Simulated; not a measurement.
Starting geometry of a relaxation: In2(CH3)2, start arrangement: both ligands on one centre, atom In1.

```xyz
10

In     0.0000     0.0000     0.6972
In     0.0000     0.0000     3.5372
C      1.8879     0.0000    -0.3928
H      2.7168     0.0000     0.3151
H      1.9462    -0.8898    -1.0197
H      1.9462     0.8898    -1.0197
C     -1.8879     0.0000    -0.3928
H     -1.6893     0.0000    -1.4646
H     -2.4599    -0.8898    -0.1299
H     -2.4599     0.8898    -0.1299
```
Charge 0, spin multiplicity 1.

**Question.** Where does a relaxation with PBE0-D3(BJ)/def2-TZVP with def2 ECPs, restricted as run take it?

**Answer.** After 8 energy evaluations the energy has fallen by 3.03 kcal/mol and the network of the start is kept, and the end is three-dimensional, 9 bonds (2 C with 4 neighbours, 1 In with 1 neighbour, 1 In with 3 neighbours), SMILES [CH3][In]([CH3])[In]. The end point (Cs): not proven a minimum (small imaginary modes left: 35i cm⁻¹).

Final geometry:
```xyz
10

In     0.0096     0.0000     0.8657
In    -0.0411     0.0000     3.8827
C      1.7929     0.0000    -0.4135
H      2.7313     0.0000     0.1416
H      1.7657    -0.8820    -1.0604
H      1.7657     0.8820    -1.0604
C     -1.7685     0.0000    -0.4249
H     -1.4858     0.0000    -1.4796
H     -2.3849    -0.8807    -0.2255
H     -2.3849     0.8807    -0.2255
```

Spin–orbit coupling is left out, which matters for heavy atoms. Bonds are judged by distance (1.2 times the sum of covalent radii, 1.32 for bridging hydrogen, 1.5 where pieces are held stiffly; atoms across a flat four-ring of two O, N, S or halogen bridges, and doubly bridged s-block atoms, are not joined).
